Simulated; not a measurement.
Species: V. Configuration: [Ar] 3d3 4s2 (the NIST ground configuration). Method: non-relativistic Kohn-Sham, exchange-only B88, spin-polarised, spherical densities, point nucleus; open shells are filled with parallel spins first; computed with a radial shooting solver on a logarithmic mesh with Libxc functionals.

Local quantities along the radius. ELF = 1/(1 + alpha^2) is the electron localisation function; alpha = (tau - tau_W)/tau_unif compares the Pauli kinetic energy density with that of the uniform gas (summed over spins); s = |grad rho|/(2 (3 pi^2)^(1/3) rho^(4/3)) is the reduced gradient.

r (bohr)	ELF	alpha	s
0.004461	1.000	0.01547	0.3952
0.00595	1.000	0.01696	0.4042
0.007872	1.000	0.01912	0.4159
0.0105	0.999	0.02253	0.4325
0.014	0.999	0.02807	0.4553
0.01853	0.999	0.03732	0.4861
0.02471	0.997	0.05509	0.5302
0.0327	0.992	0.09085	0.5898
0.04361	0.970	0.1772	0.6718
0.05817	0.859	0.4055	0.7634
0.07697	0.524	0.9522	0.7904
0.1027	0.274	1.629	0.5980
0.1358	0.380	1.277	0.3340
0.1812	0.700	0.6543	0.3185
0.2416	0.838	0.4405	0.4819
0.3197	0.755	0.5692	0.7379
0.4264	0.245	1.753	0.8891
0.5687	0.206	1.963	0.3171
0.7525	0.708	0.6422	0.2797
1.004	0.811	0.4833	0.5508
1.328	0.634	0.7599	0.8827
1.771	0.245	1.754	1.147
2.362	0.189	2.074	0.9543
3.126	0.531	0.9401	0.9741
4.169	0.830	0.4532	1.490
5.56	0.901	0.3308	2.661
7.357	0.890	0.3518	5.462
9.812	0.766	0.5521	14.23
12.98	0.364	1.322	47.69

On this mesh the ELF has minima near r = 0.10, 0.49, 2.0 bohr, which separate the shells, and maxima near 0.24 (0.84), 1.0 (0.81), 6.4 (0.90).

The calculation behind this took 0.21 s on one thread (processor not recorded).
